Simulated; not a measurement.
A set of 12 reactions (ligand exchange), with CCSD(T)/CBS values in kJ/mol:

```
                                                                                 reaction      ΔE
                                   `CC[CH](O)[AlH2]` + `N=CS` → `[AlH2]/[N]=C\S` + `CCCO`  -122.6
`O[CH]([SiH3])[SnH3]` + `[OH][Ga]([OH])[OH]` → `[OH][Ga]([OH])[O][SiH3]` + `O[CH2][SnH3]`  -103.8
                            `BN([SiH3])[SiH2]C` + `C=CNC` → `BN(C)C=C` + `C[SiH2]N[SiH3]`   -33.6
                                        `C[CH2][Zn][CH3]` + NH₃ → `[CH3][Zn][NH2]` + `CC`   -51.6
                        `C[SiH](Cl)[SiH2][AlH2]` + `BS` → `BS[SiH](C)Cl` + `[AlH2][SiH3]`   -23.8
                                       `CBCC#CC` + `[SH][GeH3]` → `CB[S][GeH3]` + `CC#CC`   -91.8
             `[BH2][GaH][SiH2]C` + `O[SiH2]S[SiH3]` → `BO[SiH2]S[SiH3]` + `C[SiH2][GaH2]`  -140.2
                     `B[CH2][SnH3]` + `C=C[NH][GeH3]` → `B[N]([GeH3])C=C` + `[CH3][SnH3]`  -114.3
       `[SiH3]C#C[SiH2]Cl` + `C[NH][GeH2][Cl]` → `C[N]([SiH2]Cl)[GeH2][Cl]` + `C#C[SiH3]`   -34.2
                    `O[SiH2]C[Si](O)(F)F` + `[SiH3]S` → `O[SiH2]S[SiH3]` + `C[Si](O)(F)F`   -59.8
                                                         `CSP` + `CNC` → `CN(C)P` + CH₃SH    24.7
                                                         `CB(C)O` + HCl → `CB(C)Cl` + H₂O    35.3
```

Calculated with an electronic-structure code (gas phase, PBE0-D4/def2-TZVP geometries, no zero-point term in ΔE). CCSD(T)/CBS is the MP2 limit (def2-TZVPP, def2-QZVPP) plus CCSD(T) − MP2 in def2-TZVPP, frozen cores. This one scheme is used for every species. Functionals use def2-TZVPP. B3LYP here is the variant with VWN-RPA as its local correlation; programs differ in this. Elements past krypton have def2 core potentials. For Ga, Ge, Sn outer-core shells are correlated without core-valence functions, which leaves a few kJ/mol of doubt a bond. Scalar relativity is left out up to krypton. One conformer a species, not always the lowest. Close contacts that the SMILES don't draw, and that count in the energies: Al···Cl 2.52 Å in `C[SiH](Cl)[SiH2][AlH2]`.

Give the mean, mean absolute and largest difference (level minus CCSD(T)/CBS, kJ/mol) for: PBE-D4, r2SCAN-D4, ωB97M-V, PBE, r2SCAN, PBE0, B3LYP, HF/def2-TZVPP, SCS-MP2/def2-TZVPP, CCSD/def2-TZVPP, SCS-MP2/def2-QZVPP, HF/CBS(def2), MP2/CBS(def2), CCSD/CBS(def2). (Estimate.)

The program gave:
```json
{"level": "PBE-D4", "mean": "6.4", "mean absolute": "6.6", "largest": "17.1"}
{"level": "r2SCAN-D4", "mean": "2.1", "mean absolute": "4.0", "largest": "7.7"}
{"level": "ωB97M-V", "mean": "1.1", "mean absolute": "2.9", "largest": "-8.2"}
{"level": "PBE", "mean": "6.6", "mean absolute": "7.1", "largest": "16.5"}
{"level": "r2SCAN", "mean": "2.1", "mean absolute": "4.3", "largest": "9.1"}
{"level": "PBE0", "mean": "4.2", "mean absolute": "4.8", "largest": "12.3"}
{"level": "B3LYP", "mean": "0.0", "mean absolute": "5.6", "largest": "14.0"}
{"level": "HF/def2-TZVPP", "mean": "-7.8", "mean absolute": "11.8", "largest": "-33.4"}
{"level": "SCS-MP2/def2-TZVPP", "mean": "-3.1", "mean absolute": "4.0", "largest": "-9.4"}
{"level": "CCSD/def2-TZVPP", "mean": "-1.0", "mean absolute": "2.9", "largest": "-7.9"}
{"level": "SCS-MP2/def2-QZVPP", "mean": "-3.2", "mean absolute": "3.6", "largest": "-9.7"}
{"level": "HF/CBS(def2)", "mean": "-8.3", "mean absolute": "12.4", "largest": "-35.1"}
{"level": "MP2/CBS(def2)", "mean": "-2.2", "mean absolute": "2.5", "largest": "-6.3"}
{"level": "CCSD/CBS(def2)", "mean": "-0.8", "mean absolute": "1.4", "largest": "-4.4"}
```

The largest T1 diagnostic in the set is 0.015, for `[AlH2]/[N]=C\S` (customary mark 0.02).

CCSD(T)/CBS is a level of theory with its own doubt, and the functionals carry their triple-zeta basis error, so these figures describe this set and don't rank the functionals.

Wall times of runs on species here (2 to 15 atoms): PBE-D4/def2-TZVPP single point (47 runs), 0.25 to 9.5 s each on 2 to 4 threads, plus one NVIDIA H100 GPU for 4 of the runs; r2SCAN-D4/def2-TZVPP single point (47 runs), 0.45 to 15 s each on 2 to 4 threads, plus one NVIDIA H100 GPU for 4 of the runs; wB97M-V/def2-TZVPP single point (47 runs), 0.55 to 28 s each on 2 to 4 threads, plus one NVIDIA H100 GPU for 4 of the runs; CCSD(T)/def2-QZVPP single point (10 runs), 0.95 s to 4.8 min each on 2 to 4 threads, plus one NVIDIA H100 GPU for 4 of the runs; PBE0-D4/def2-TZVP relaxation (47 runs), 0.65 s to 2.5 min each on 2 to 4 threads, plus one NVIDIA H100 GPU for 6 of the runs; PBE0-D4/def2-TZVP vibrational analysis (35 runs), 0.8 s to 5.9 min each on 2 to 4 threads, plus one NVIDIA H100 GPU for 2 of the runs. They ran on various AMD EPYC, Arm Neoverse and Intel Xeon processors (where recorded). Some hosts and some GPUs were shared with other jobs. The program was a development build.
